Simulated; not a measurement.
Species: Ni phthalocyanine, charge 0, multiplicity 1, gas phase. Level: PBE-D3(BJ)/def2-SVP. The multiplicity was assumed; other spin states weren't computed. The geometry has D4h symmetry (within 0.05 Å) and had no frequency check at the DFT level, so a distortion to lower symmetry isn't ruled out. 1 Ha = 27.2114 eV.

```json
[
 {"state (all at the geometry of the parent)": "parent, N electrons", "total energy (Ha)": "-3172.12807"},
 {"state (all at the geometry of the parent)": "N − 1 electrons", "total energy (Ha)": "-3171.89453"},
 {"state (all at the geometry of the parent)": "N + 1 electrons", "total energy (Ha)": "-3172.19849"}
]
```

The Kohn–Sham HOMO–LUMO gap of the parent is 1.48 eV, and the atom farthest from the centroid lies 7.6 Å from it.

Task: Work out the vertical ionisation energy, the vertical electron affinity and the fundamental gap. Read what the fundamental gap exceeds the Kohn–Sham gap by as a charging energy e²/C, and give C and the radius of a conducting sphere of that capacitance.

Result: IE = E(N − 1) − E(N) = 0.23354 Ha = 6.35 eV. EA = E(N) − E(N + 1) = 0.07042 Ha = 1.92 eV. Both are measured against an electron at rest far away. Fundamental gap IE − EA = 4.43 eV. The basis has no diffuse functions, which puts the anion too high, so the affinity is too small and the gap too large. Charging energy U = 4.43 − 1.48 = 2.95 eV. C = e²/U = 0.1602 aF·eV / 2.95 eV = 0.054 aF. A sphere has C = 4πε₀R, so R = 14.40 eV·Å / U = 4.9 Å, against 7.6 Å to the farthest nucleus. The reading is a model: it holds as far as a semilocal functional adds the electron as a classical charge, and a dielectric around the species lowers U.
